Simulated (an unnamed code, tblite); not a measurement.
Species of one formula, C₄H₁₄Al₂ (singlet), each relaxed with PBE0-D4/def2-SVP in the unnamed code.

The xTB rows come from tblite. Correlated methods freeze 14 core orbitals.

Other spin states weren't relaxed.

A: (H2Al-mu-Et)2 (C4H14Al2)

B: (Me2Al-mu-H)2 (C₄H₁₄Al₂)

Q: Estimate their order by electronic energy at PBE0-D4/def2-TZVP, counted from the lowest.

A: B (0.00) < A (1.86), in eV.

Q: Do the other levels pick the same lowest one?

A: Not GFN2-xTB. Energies above each level's lowest (eV):

```tsv
level	A	B
GFN1-xTB	0.72	0.00
GFN2-xTB	0.00	0.54
HF/STO-3G	3.39	0.00
HF/def2-SVP	2.05	0.00
HF/def2-TZVP	2.11	0.00
PBE-D4/def2-SVP	1.69	0.00
PBE-D4/def2-TZVP	1.87	0.00
revPBE-D4/def2-TZVP	1.78	0.00
r2SCAN-D4/def2-TZVP	1.96	0.00
B97M-V/def2-TZVP	1.91	0.00
PBE0-D4/def2-SVP	1.72	0.00
PBE0-D4/def2-TZVP	1.86	0.00
BHLYP-D4/def2-TZVP	1.99	0.00
MP2/def2-SVP	1.79	0.00
MP2/def2-TZVP	1.91	0.00
CCSD/def2-SVP	1.82	0.00
CCSD(T)/def2-SVP	1.77	0.00
```
Point groups (tolerance 0.1 Å): A not assigned, B D2h. From def2-SVP to def2-TZVP the PBE0 values move by up to 0.14 eV, so results in the small set are rough.

The unnamed code was a development build.
